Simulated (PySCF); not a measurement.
Job file and geometry (Å, from PBE0-D3(BJ)/def2-SVP) of an NMR shielding run on In(NH3)Me3, C3H12InN, PySCF 2.14.0, density-fitted response routines, GIAO PBE0/pcSseg-1 In:def2-TZVP NMR shielding, core potentials past Kr, else non-relativistic, gas phase; density fitting, a coarse starting grid and PySCF grid level 2 are the driver's defaults:

```
$ OMP_NUM_THREADS=1 python probes_run.py task.json out

{"job": {"kind": "nmr", "xc": "PBE0", "basis": {"default": "pcSseg-1", "In": "def2-TZVP"}}, "charge": 0, "multiplicity": 1}
In    -0.046413    -0.013823    -0.444065
N      0.219180     0.063747     1.969224
H     -0.680463     0.188850     2.431738
H      0.820986     0.834349     2.257086
H      0.630519    -0.796932     2.328238
C      2.089602    -0.045247    -0.912391
H      2.243913    -0.097558    -2.001884
H      2.586261    -0.922849    -0.468678
H      2.598913     0.862431    -0.551595
C     -1.145812     1.869541    -0.611436
H     -1.366512     2.092995    -1.667338
H     -0.564918     2.716006    -0.211814
H     -2.108293     1.824503    -0.077465
C     -1.172025    -1.889017    -0.482407
H     -2.117051    -1.802763     0.077330
H     -0.589119    -2.720999    -0.056179
H     -1.427319    -2.163824    -1.518106
```

Q: What does the program print?

A: 
```
coarse grid: 58416 points
cycle   1  E = -365.0156353364  dE = -3.183e+01  |g| = 2.272e+00  |ddm| = 4.554e+01
cycle   2  E = -349.0386616864  dE =  1.598e+01  |g| = 7.657e+00  |ddm| = 1.658e+01
cycle   3  E = -366.1597847196  dE = -1.712e+01  |g| = 3.426e-01  |ddm| = 1.491e+01
cycle   4  E = -366.1637783333  dE = -3.994e-03  |g| = 3.491e-01  |ddm| = 8.263e-01
cycle   5  E = -366.1906541260  dE = -2.688e-02  |g| = 3.017e-02  |ddm| = 2.762e-01
cycle   6  E = -366.1908240993  dE = -1.700e-04  |g| = 1.312e-02  |ddm| = 3.508e-02
cycle   7  E = -366.1908566335  dE = -3.253e-05  |g| = 3.073e-03  |ddm| = 1.079e-02
cycle   8  E = -366.1908585242  dE = -1.891e-06  |g| = 1.322e-03  |ddm| = 3.362e-03
final grid: 123128 points
cycle   9  E = -366.1908948873  dE =  1.269e-07  |g| = 1.588e-03  |ddm| = 3.726e-03
cycle  10  E = -366.1908945327  dE =  3.546e-07  |g| = 2.038e-03  |ddm| = 3.530e-03
cycle  11  E = -366.1908954268  dE = -8.941e-07  |g| = 1.351e-04  |ddm| = 1.924e-03
cycle  12  E = -366.1908954303  dE = -3.523e-09  |g| = 1.164e-05  |ddm| = 9.971e-05
cycle  13  E = -366.1908954304  dE = -2.626e-11  |g| = 3.431e-06  |ddm| = 1.491e-05
converged SCF energy = -366.1908954304

GIAO shielding tensors (ppm)
atom      isotropic    diamagn.    paramagn.     s11        s22        s33       span
  0 In         nan         nan         nan        nan        nan        nan        nan
  1 N      241.042     317.146     -76.103    230.660    246.112    246.355     15.695
  2 H       30.341      31.287      -0.946     23.640     26.845     40.538     16.898
  3 H       30.344      31.254      -0.910     23.653     26.743     40.636     16.982
  4 H       30.345      31.263      -0.918     23.653     26.769     40.614     16.961
  5 C      195.808     251.576     -55.768    191.606    194.812    201.007      9.401
  6 H       31.670      29.829       1.841     26.197     28.202     40.611     14.414
  7 H       31.707      30.992       0.715     26.195     29.099     39.829     13.634
  8 H       31.709      30.980       0.729     26.193     29.065     39.868     13.675
  9 C      195.731     251.591     -55.859    191.654    194.760    200.781      9.127
 10 H       31.669      29.837       1.832     26.207     28.209     40.592     14.385
 11 H       31.728      31.002       0.726     26.240     29.090     39.853     13.612
 12 H       31.711      30.991       0.720     26.186     29.094     39.854     13.668
 13 C      195.707     251.609     -55.902    191.643    194.731    200.746      9.104
 14 H       31.711      31.002       0.709     26.208     29.110     39.815     13.607
 15 H       31.728      31.005       0.723     26.226     29.082     39.877     13.651
 16 H       31.667      29.839       1.828     26.208     28.200     40.592     14.384
```

Q: Turn these shieldings into chemical shifts. δ = σ(ref) − σ, references computed at the same level: NH3 for ¹⁵N (σ = 265.67 ppm); TMS for ¹H (σ = 31.27 ppm), ¹³C (σ = 184.41 ppm).

A: Averaging equivalent atoms: N 1: 24.6; H 2/3/4: 0.92; H 6/7/8/10/11/12/14/15/16: -0.43; C 5/9/13: -11.3 ppm. No reference was computed at this level for In. Experimental scales use liquid or dissolved standards, which lie at an offset from isolated NH3 (liquid NH3: subtract about 20 ppm).

In is described by an effective core potential, so it has no shielding of its own here; spin–orbit effects on the atoms bonded to it, which can be large, are absent, and the values of these neighbours are rough.

Size and cost of the density-fitted run: 178 basis functions, 100 s wall time (74 s CPU) on 1 thread of an Intel Xeon, shared host; peak memory 1 GiB.
